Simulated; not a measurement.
Reactions of `B[Si]1(O)CN1`.

Computed with an electronic-structure code on PBE0-D4/def2-TZVP structures; ΔE is electronic, products minus reactants. CCSD(T)/CBS is the MP2 limit (def2-TZVPP, def2-QZVPP) plus CCSD(T) − MP2 in def2-TZVPP, frozen cores. This one scheme is used for every species. Functionals use def2-TZVPP. For Br, Se outer-core shells are correlated without core-valence functions, which leaves a few kJ/mol of doubt a bond. Scalar relativity is left out up to krypton. Each species was taken in one conformer, which may not be the lowest. Close contacts that the SMILES don't draw, and that count in the energies: Br···B 2.40 Å in `B[SiH](Br)N=C`.

```json
{"reaction": "`B[Si]1(O)CN1` → `B/N=C(/O)[SiH3]`", "ωB97M-V (kcal/mol)": "-9.5"}
{"reaction": "`B[Si]1(O)CN1` + H₂ → `O[SiH]1CN1` + BH₃", "ωB97M-V (kcal/mol)": "-10.4"}
{"reaction": "`B[Si]1(O)CN1` + `CN[SiH3]` → `BN(C)[SiH3]` + `O[SiH]1CN1`", "ωB97M-V (kcal/mol)": "-42.7"}
{"reaction": "`B[Si]1(O)CN1` + `C=N[SiH2]Br` → `O[SiH]1CN1` + `B[SiH](Br)N=C`", "ωB97M-V (kcal/mol)": "-5.1"}
{"reaction": "`B[Si]1(O)CN1` + `[OH][AlH2]` → `O[Si]1([O][AlH2])CN1` + BH₃", "ωB97M-V (kcal/mol)": "-35.2"}
{"reaction": "`B[Si]1(O)CN1` + HCl → `O[Si]1(Cl)CN1` + BH₃", "ωB97M-V (kcal/mol)": "-28.8"}
{"reaction": "`B[Si]1(O)CN1` + NH₃ → `N[Si]1(O)CN1` + BH₃", "ωB97M-V (kcal/mol)": "-20.2"}
{"reaction": "`B[Si]1(O)CN1` + `C[SiH](N)Cl` → `BN[SiH](C)Cl` + `O[SiH]1CN1`", "ωB97M-V (kcal/mol)": "-39.6"}
{"reaction": "`B[Si]1(O)CN1` + `CB(C)F` → `BCB(C)F` + `O[SiH]1CN1`", "ωB97M-V (kcal/mol)": "-11.2"}
{"reaction": "`B[Si]1(O)CN1` + H₂Se → `B[SeH]` + `O[SiH]1CN1`", "ωB97M-V (kcal/mol)": "-28.6"}
```

Task: Give the CCSD(T)/CBS values in the same order. (Estimate.)

Result: the program gave: -7.5, -9.7, -42.1, -4.1, -35.0, -27.8, -19.2, -38.7, -10.2, -29.2 kcal/mol.

Largest T1 diagnostic: 0.015, for `B/N=C(/O)[SiH3]`.

Wall times of runs on species here (2 to 12 atoms): PBE0-D4/def2-TZVPP single point (21 runs), 0.05 to 5.5 s each on 2 to 4 threads; PBE0-D4/def2-TZVP vibrational analysis (16 runs), 0.15 s to 3.8 min each on 2 to 4 threads, plus one NVIDIA H100 GPU for one of the runs. They ran on various AMD EPYC, Arm Neoverse and Intel Xeon processors (where recorded). Some hosts and some GPUs were shared with other jobs. The program was a development build.
